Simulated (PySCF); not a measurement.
## Two-component Hartree-Fock for Rf(85+) (rutherfordium, charge +85)

Start: [Ar] 3d1; 3d3/2 filled at m_j = +3/2. Calculated with PySCF 2.14 in an uncontracted even-tempered set (14 s from 37 bohr⁻², ratio 2.8; 13 p from 48 bohr⁻², ratio 2.8; 8 d from 48 bohr⁻², ratio 2.8; 3 f from 150 bohr⁻², ratio 3): generalised Hartree-Fock with the X2C-1e Hamiltonian and a Gaussian nucleus; one run each with spin-orbit coupling (SO) switched off, then screened by Boettger's factors.

| spinor shell | electrons | ε, spin-free (eV) | ε, screened SO (eV) | weight of nominal j (screened SO) | rms radius, screened SO (bohr) |
| --- | --- | --- | --- | --- | --- |
| 1s1/2 | 2 | -165931.4 | -165757.1 | 1.000 | 0.0125 |
| 2s1/2 | 2 | -38987.7 | -38931.8 | 1.000 | 0.0504 |
| 2p1/2 | 2 | -32483.0 | -38006.1 | 1.000 | 0.0416 |
| 2p3/2 | 4 | -32483.0 | -30726.0 | 1.000 | 0.0526 |
| 3s1/2 | 2 | -15150.2 | -15133.2 | 1.000 | 0.125 |
| 3p1/2 | 2 | -13291.8 | -14765.8 | 1.000 | 0.118 |
| 3p3/2 | 4 | -13291.8 | -12802.5 | 1.000 | 0.137 |
| 3d3/2 | 1 | -12194.3 | -12419.3 | 1.000 | 0.115 |

```csv
quantity,spin-free,screened SO
E (hartree),-28970.21095,-29175.06940
M_J,3/2,3/2
⟨J²⟩,3.750,3.750
⟨L²⟩,6.000,6.295
⟨S²⟩,0.750,1.045
```

Each row is a mean over spinors that exchange with the open shell spreads, by up to 42.571 eV (3p1/2).

Breit and QED terms are absent; they matter most for the inner s and p1/2 levels.

Densities and radii are taken from the X2C orbitals without a picture-change correction, which distorts them close to the nucleus.

Without spin-orbit coupling the j labels of p, d and f shells carry no meaning; the spin-free column gives the mean over the occupied spinors of each nl shell.
